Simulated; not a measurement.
H8O2Si3, SMILES `O[SiH2][SiH2]O[SiH3]`. The species carries charge 0 and has multiplicity 1.

Cartesian coordinates in Å:
```
O 0.970 1.179 -1.703
Si 0.134 1.889 -0.464
Si 0.079 0.493 1.431
O -0.473 -1.001 1.002
Si -0.391 -2.157 -0.144
H 0.610 0.364 -2.059
H 0.846 3.157 -0.161
H -1.263 2.219 -0.877
H 1.437 0.351 2.029
H -0.833 1.028 2.477
H -0.440 -1.531 -1.500
H -1.551 -3.065 0.003
H 0.876 -2.924 -0.033
```

Problem. What are the harmonic wavenumbers in cm⁻¹ at PBE0-D4/def2-TZVP (finite differences of forces, unscaled)? (An estimate is asked.)

Solution. The calculation gave: 24, 45, 81, 103, 128, 220, 263, 403, 424, 558, 607, 713, 720, 734, 747, 827, 834, 892, 910, 932, 951, 955, 958, 994, 1112, 2177, 2179, 2198, 2213, 2228, 2234, 2252, 3899.

Problem. Is this a minimum?

Solution. Yes, all 33 modes are real.

Problem. Give the ideal-gas thermochemistry at 298.15 K and 1 bar (rigid rotor, harmonic oscillator; point group C1, symmetry number 1).

Solution. Zero-point energy 206.4 kJ/mol; H(298) − E = 234.1 kJ/mol; entropy 415.2 J/(mol·K), of which translation 169.0, rotation 119.4, vibration 126.8; G(298) − E = 110.3 kJ/mol. Modes under 100 cm⁻¹ are hindered rotations or soft bends, so the harmonic entropy is rough.

Wall times of runs on this molecule (13 atoms): PBE0-D4/def2-TZVP relaxation, 3.7 min; PBE0-D4/def2-TZVP vibrational analysis, 4 min. They ran on 4 threads of Arm Neoverse V1. The hosts were shared, so the times are rough. The program was a development build.
